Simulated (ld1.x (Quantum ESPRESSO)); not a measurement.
# Plane-wave convergence, TM potential for Pt

- Element: platinum (Pt)
- Generator: ld1.x (Quantum ESPRESSO) 7.5
- Type: norm-conserving Troullier–Martins (Kleinman–Bylander form)
- Functional: PBE
- Relativity: scalar-relativistic
- Frozen core: [Xe] 4f14
- Valence charge: 10
- Reference configuration: 5d8 6s0 6p0 (charge +2)
- Partial waves: 6s (bound, empty): rc 2.15 bohr; 6p (bound, empty): rc 2.90 bohr; 5d (bound): rc 1.65 bohr
- Local potential: the d channel
- Core correction: Bessel-smoothed model core, default radius (core density twice the valence density)

The pseudo-atom Hamiltonian at the reference potential is diagonalised in spherical Bessel functions j_l(qr) that vanish at 20 bohr, with q² up to the cutoff. All-electron valence levels (Ry): 6s -1.6268, 6p -1.0547, 5d -1.9020.

Q: How do the lowest levels (Ry) of each channel move with the cutoff, and are there ghosts?

A:

| cutoff (Ry) | s #1 | s #2 | s #3 | p #1 | p #2 | p #3 | d #1 | f #1 | Σ f·Δε (mRy) |
| --- | --- | --- | --- | --- | --- | --- | --- | --- | --- |
| 8 | -2.6053 | -1.6156 | -0.5760 | -1.0530 | -0.4216 | -0.2291 | -1.1701 | -0.3002 | 5855.4 |
| 12 | -4.4581 | -1.6182 | -0.5796 | -1.0548 | -0.4284 | -0.2591 | -1.4546 | -0.3022 | 3579.1 |
| 18 | -5.6907 | -1.6249 | -0.5797 | -1.3414 | -1.0544 | -0.4158 | -1.7306 | -0.3036 | 1371.0 |
| 25 | -5.9843 | -1.6265 | -0.5797 | -1.8220 | -1.0547 | -0.4166 | -1.8453 | -0.3043 | 453.1 |
| 40 | -6.0421 | -1.6267 | -0.5800 | -1.9426 | -1.0547 | -0.4169 | -1.9011 | -0.3046 | 7.1 |
| 50 | -6.0429 | -1.6268 | -0.5800 | -1.9449 | -1.0547 | -0.4169 | -1.9018 | -0.3046 | 1.1 |
| 60 | -6.0434 | -1.6268 | -0.5800 | -1.9450 | -1.0547 | -0.4169 | -1.9019 | -0.3046 | 0.9 |
| 80 | -6.0437 | -1.6268 | -0.5800 | -1.9456 | -1.0547 | -0.4169 | -1.9020 | -0.3046 | 0.1 |
| 400 | -6.0437 | -1.6268 | -0.5800 | -1.9456 | -1.0547 | -0.4169 | -1.9020 | -0.3046 | 0.0 |

Result: ghost states, extra bound levels that the all-electron valence spectrum of the same l lacks: s at -82.2 eV, p at -26.5 eV (a true bound ghost makes a file unfit for plane-wave use); 10 mRy is reached at 40 Ry and 1 mRy at 60 Ry.

Its largest configuration-test error is -376 meV.

The calculation behind this took 2.2 s of wall time on one thread (processor not recorded).
